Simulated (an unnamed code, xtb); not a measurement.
PBE-D3(BJ) against CCSD(T) for SiH(OH), multiplicity 1. Each level is taken at its own relaxed geometries (xtb for GFN2-xTB; the unnamed code for the rest; where no basis is named, def2-TZVP; correlated levels with the program's default frozen cores; DFT functionals carry a dispersion term only where D3 is named; B3LYP without a tag has the VWN-RPA local term).

The structure compared is the lowest at CCSD(T) among those that both levels reach and that pass the checks made (modes over 15 cm⁻¹, clear bonding, no singlet with degenerate open orbitals and, where defined, T1 under 0.022 for singlets or 0.03 for open shells and <S²> within 0.1 of the pure value). Its geometry at PBE-D3(BJ):

```xyz
4

Si     0.5906     0.0000    -0.7094
H      1.6627     0.0000     0.4038
O     -0.6935     0.0000     0.3742
H     -1.5597     0.0000    -0.0686
```
Charge 0, spin multiplicity 1.

| quantity | GFN2-xTB | B3LYP/6-31G* | PBE-D3(BJ) | PBE0-D3(BJ) | CCSD(T) |
|---|---|---|---|---|---|
| bent, 98° (Cs) above bent, 95° (Cs) [another conformation, H–O–Si–H torsions 0° against 180°] (kcal/mol) | -2.2 | 0.7 | 0.1 | 0.0 | … |
| mean O–H bond (Å) | 0.952 | 0.970 | 0.973 | 0.961 | … |
| mean O–Si bond (Å) | 1.650 | 1.678 | 1.680 | 1.657 | … |
| mean Si–H bond (Å) | 1.481 | 1.533 | 1.546 | 1.532 | … |
| highest mode (cm⁻¹) | 3694 | 3768 | 3715 | 3883 | … |
| harmonic zero-point energy (kcal/mol) | 12.33 | 13.08 | 12.64 | 13.13 | … |

Problem. Estimate the withheld CCSD(T) values from the levels shown.

Solution. 
- bent, 98° (Cs) above bent, 95° (Cs) [another conformation, H–O–Si–H torsions 0° against 180°] (kcal/mol), CCSD(T): 0.2
- mean O–H bond (Å), CCSD(T): 0.965
- mean O–Si bond (Å), CCSD(T): 1.663
- mean Si–H bond (Å), CCSD(T): 1.522
- highest mode (cm⁻¹), CCSD(T): 3826
- harmonic zero-point energy (kcal/mol), CCSD(T): 13.16

PBE-D3(BJ) − CCSD(T): bent, 98° (Cs) above bent, 95° (Cs) [another conformation, H–O–Si–H torsions 0° against 180°] (kcal/mol) 0.0; mean O–H bond (Å) +0.008; mean O–Si bond (Å) +0.017; mean Si–H bond (Å) +0.023; highest mode (cm⁻¹) -111; harmonic zero-point energy (kcal/mol) -0.52.

Energy differences are electronic, without zero-point terms. The ab initio and DFT runs are restricted. Only some starts were tried; other isomers or loose complexes may lie lower. Modes are matched by rank, not by symmetry. 

CCSD(T) is a level with limits of its own, so these are differences from it and not errors. Differences are taken before rounding.
CCSD(T): The log notes that the restricted HF determinant, a minimum among restricted ones, is lowered by spin polarisation, as is common in HF with low-lying triplets, stretched bonds or diradicals.
Bonds are judged by distance (1.2 times the sum of covalent radii, 1.32 for bridging hydrogen, 1.5 where pieces are held stiffly; atoms across a flat four-ring of two O, N, S or halogen bridges, and doubly bridged s-block atoms, are not joined).
